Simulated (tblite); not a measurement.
Species: C4H5N2Si (doublet state).
Atom-mapped SMILES: `[H]/[N:1]=[C:2]/[C:3]1=[CH:4][CH:5]=[N:6][SiH2:7]1` (hydrogens: H8 on N1; H9 on C4; H10 on C5; H11, H12 on Si7)

All values are computed: GFN2-xTB (tblite) harmonic vibrations without scaling, gas phase. The method is semi-empirical: single wavenumbers can be off by several per cent or more. Modes of hydrogen on silicon can be 10 to 20 % off. Open shells enter through the occupations alone, without spin polarisation, and single modes of such species can be off by tens of per cent.

Harmonic wavenumbers (cm⁻¹): 114.5, 127.3, 255.1, 379.5, 400.3, 416.5, 431.0, 479.3, 502.0, 527.1, 595.4, 606.9, 733.5, 736.1, 773.4, 837.4, 869.1, 893.1, 1058.7, 1129.5, 1252.9, 1323.8, 1431.5, 1478.6, 2161.2, 2276.5, 2308.9, 3035.1, 3086.7, 3452.3.

A = 4901, B = 1685, C = 1276 MHz; mass 109.022 u (most abundant isotopes); point group C1, symmetry number 1; spin multiplicity 2.

Problem. What is the zero-point energy?

Solution. ½Σν̃ = 16837 cm⁻¹ = 48.14 kcal/mol.

Problem. What is S at 350 K and 1 bar for an ideal gas of classical rigid rotors and harmonic oscillators?

Solution. Translation 40.80, rotation 28.29, vibration 19.79, spin (R ln 2) 1.38: S = 90.3 cal/(mol K).

Problem. And Cp and H(350 K) − H(0)?

Solution. Cp = 33.69 cal/(mol K), of which vibrations give 25.75 (their classical limit is 30 R = 59.6); H(350 K) − H(0) = 6.93 kcal/mol without the zero-point energy, 4.15 from vibrations.

Problem. Blend soft modes into free rotors: weight 1/[1 + (100 cm⁻¹/ν̃)⁴] for the oscillator and the rest for a rotor with moment μB/(μ + B), μ = h/(8π²ν), B = 10⁻⁴⁴ kg m². What vibrational entropy results?

Solution. 19.43 cal/(mol K) in place of 19.79, which changes −T·S at 350 K by +0.13 kcal/mol.

Problem. How do the functions run with temperature in this model?

Solution. 
```tsv
T (K)	S (cal/(mol K))	Cp (cal/(mol K))	H − H(0) (kcal/mol)	G − H(0) (kcal/mol)	ln q(vib)
150	69.2	17.2	1.73	-8.65	0.96
250	80.2	26.3	3.91	-16.13	2.36
298.15	85.1	30.1	5.27	-20.11	3.13
400	95.0	36.7	8.69	-29.29	4.86
600	111.6	45.4	16.97	-50.00	8.32
900	131.6	53.0	31.83	-86.61	13.19
```

q(vib) and H(0) count from the zero-point level.

Problem. What must be added to the electronic energy to get the Gibbs energy at 350 K and 1 bar?

Solution. ZPE + [H(350 K) − H(0)] − T·S = 48.14 + 6.93 − 31.59 = 23.48 kcal/mol.

Problem. Which modes carry the vibrational entropy at 350 K?

Solution. 114.5 cm⁻¹: 3.50; 127.3 cm⁻¹: 3.30; 255.1 cm⁻¹: 1.98; 379.5 cm⁻¹: 1.29; 400.3 cm⁻¹: 1.21; 416.5 cm⁻¹: 1.14 cal/(mol K); the other 24 give 7.37 together.

Hindered rotation and anharmonicity are outside this model. The structure is chiral; the term R ln 2 for an equal mix with its mirror image is left out.

The GFN2-xTB harmonic vibrations run behind this (12 atoms in its input) took 0.34 s of wall time on one thread of Arm Neoverse V1. The host was shared, so the time is rough.
